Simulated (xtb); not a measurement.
Here is a job for xtb.
```
$ xtb mol.xyz --gfn 2 --chrg -1 --opt vtight --json

# file mol.xyz
4

C      0.00898726     0.22698917    -0.78728611
C     -0.00388605     0.19663120     0.50152860
H      0.02708367    -0.72312924    -1.36497320
O     -0.04788964     0.21759544     1.75235619
```

Problem. Estimate the total energy at the end of the optimisation that GFN2-xTB in xtb 6.7.1 returns for this input.

Solution. -17.938704 Ry

Problem. Estimate the HOMO-LUMO gap that GFN2-xTB returns for this input.

Solution. 5.89 eV
